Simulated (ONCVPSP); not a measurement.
# Ag (Z = 47): ONCV pseudisation with PBE, scalar-relativistic reference atom.

ONCVPSP 4.0.1 input, shortened (lines: element, Z, core and valence counts, functional; n l f; lmax; l rc ep ncon nbas qcut; lloc lpopt rc5 dvloc0; l nproj debl; icmod fcfact rcfact), PBE, scalar-relativistic:

```
  Ag 47.00    8    2        4      upf
    1    0    2.00
    2    0    2.00
    2    1    6.00
    3    0    2.00
    3    1    6.00
    3    2   10.00
    4    0    2.00
    4    1    6.00
    4    2   10.00
    5    0    1.00
    3
    0    1.80    0.00    4    8    4.60
    1    1.50    0.03    4    7    5.00
    2    1.60    0.00    3    8    8.40
    3    1.35    0.46    4    8    7.10
    4    4    1.00    0.00
    0    2    1.80
    1    2    3.30
    2    2    1.00
    3    2    0.50
    2    0.20    0.65
```

All-electron outer shells of the reference configuration (PBE, scalar-relativistic, ld1.x):

```
shell  level (eV)  outermost node (bohr)  outermost maximum (bohr)
   4p      -58.57                   0.44                      0.87
   4d       -7.44                   0.43                      1.04
   5s       -4.40                   1.11                      2.49
```

(1) Is a potential produced?

Answers

(1) No. ONCVPSP 4.0.1 stopped with "optimize: ERROR ps0norm > uunorm, code will stop": the continuity conditions at rc already need more norm inside rc than the all-electron wave has, so norm conservation cannot be met. It happened in the s channel.

Timing: the ONCVPSP run behind this lasted 0.45 s of wall time on one thread (processor not recorded).
